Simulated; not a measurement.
Ideal-gas functions of CH₃ClF₂Si (`F[SiH2]C(F)Cl`) at 500 K and 1 bar, from a frequency run at PBE0-D4/def2-TZVP.

Molar mass 116.57 g/mol, point group C1 (symmetry number 1), electronic degeneracy 1, moments of inertia 118.569, 234.623, 328.679 u Å². Harmonic wavenumbers (cm⁻¹, unscaled): 68, 120, 237, 287, 399, 538, 706, 741, 819, 863, 917, 955, 1072, 1215, 1321, 2255, 2281, 3097.

Use S(trans) = R[1.5 ln M + 2.5 ln T − 1.1517]; rotational temperatures θ = 24.2544 K / I; S(rot) = R[ln(√π/σ · √(T³/θAθBθC)) + 1.5]; for each mode x = 1.438777 ν̃/T, S = R[x/(eˣ − 1) − ln(1 − e⁻ˣ)] and H = RT x/(eˣ − 1); 1 cm⁻¹ = 0.0119627 kJ/mol; R = 8.31446 J/(mol·K).

Question: By hand: the entropy, in J/(mol·K).

Answer: Translation 178.9. Rotation: θ = 0.2046, 0.1034, 0.0738 K, giving 121.6. Vibration, mode by mode: 21.89, 17.20, 11.66, 10.14, 7.61, 5.46, 3.72, 3.43, 2.88, 2.60, 2.30, 2.11, 1.62, 1.16, 0.91, 0.09, 0.09, 0.01, in all 94.9. Electronic 0.0. Sum 395.4 J/(mol·K).

Question: By hand: H − E and G − E in kJ/mol, counted from the electronic energy.

Answer: Zero-point energy ½ × 17891 × 0.0119627 = 107.0; thermal vibration 24.3; translation, rotation and pV give 4 RT = 16.6. H − E = 147.9 kJ/mol, and G − E = 147.9 − 500 × 395.4/1000 = -49.8 kJ/mol.

Vibration gives 24 % of the entropy, 39.1 J/(mol·K) of it from the modes under 150 cm⁻¹: soft modes count most, and the harmonic formula is weakest for them. The sum counts one conformer and one mirror image; others add a mixing term.

Wall times of runs on this molecule (8 atoms): PBE0-D4/def2-TZVP relaxation, 24 s; PBE0-D4/def2-TZVP vibrational analysis, 92 s. They ran on 4 threads of Arm Neoverse V1 (where recorded). Some hosts were shared, so the times are rough. The program was a development build.
